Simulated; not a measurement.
Gas-phase electronic energies from the program, PBE0-D4/def2-TZVP geometries. CCSD(T)/CBS is the MP2 limit (def2-TZVPP, def2-QZVPP) plus CCSD(T) − MP2 in def2-TZVPP, frozen cores. DFT in def2-TZVPP. For Se outer-core shells are correlated without core-valence functions, which leaves a few kJ/mol of doubt a bond. Scalar relativity is left out up to krypton. One conformer a species, not always the lowest. Close contacts that the SMILES don't draw, and that count in the energies: Se···Al 2.72 Å in `[OH][AlH][CH2][SeH]`.

`N[SiH](F)[SeH]` + `[CH3][AlH][OH]` → `[OH][AlH][CH2][SeH]` + `N[SiH2]F`  (formal exchange of groups at the Se–Si bond)

```json
{"level": "r2SCAN0", "ΔE (kJ/mol)": "103.0"}
{"level": "MP2/def2-TZVPP", "ΔE (kJ/mol)": "95.9"}
{"level": "HF/def2-QZVPP", "ΔE (kJ/mol)": "104.8"}
{"level": "MP2/CBS(def2)", "ΔE (kJ/mol)": "100.8"}
```

(1) What does CCSD(T)/CBS give? (An estimate is asked.)

(2) What do rigid-rotor, harmonic-oscillator terms from PBE0-D4/def2-TZVP frequencies (298.15 K, 1 bar) make of the CCSD(T)/CBS value? (Estimate.)

Largest T1 diagnostic among the species: 0.011.

Answers

(1) The calculation gave: +98.3 kJ/mol. The listed levels differ from it by 4.7, -2.4, 6.5, 2.5 kJ/mol.

(2) Computed: ΔZPE = -1.9 kJ/mol, ΔH = +94.6 kJ/mol, ΔS = -17 J/(mol·K), ΔG = +99.7 kJ/mol. Modes under 50 cm⁻¹ make the entropy rough.

From PBE to PBE0 (25 % exact exchange), in def2-TZVPP and without D4, ΔE moves by +3.3 kJ/mol. Leaving LDA and LC-ωPBE aside and taking each functional with its dispersion term where it has one, the values, not all of them listed here, spread over 9.1 kJ/mol, from revPBE-D4 to B97M-V. In def2-TZVPP, CCSD(T) changes the Hartree–Fock value by −11.3 kJ/mol (the triples alone add −2.5 kJ/mol) and MP2 changes it by −8.8 kJ/mol.

CCSD(T)/CBS has its own doubt, a few kJ/mol and more with outer-core shells, so smaller differences from it don't rank the levels.

Wall-clock times of runs on species here (7 to 9 atoms): revPBE-D4/def2-TZVPP single point (4 runs), 1.4 to 2.6 s each; LC-wPBE/def2-TZVPP single point (3 runs), 2.5 to 3.2 s each; PBE0-D4/def2-TZVPP single point (4 runs), 1.8 to 3.4 s each; MP2/def2-QZVPP single point (4 runs), 8.5 to 26 s each; PBE0-D4/def2-TZVP relaxation (4 runs), 12 to 31 s each; PBE0-D4/def2-TZVP vibrational analysis (4 runs), 43 s to 2 min each. They ran on 2 to 4 threads of Arm Neoverse V1 (where recorded). Some hosts were shared, so the times are rough. The program was a development build.
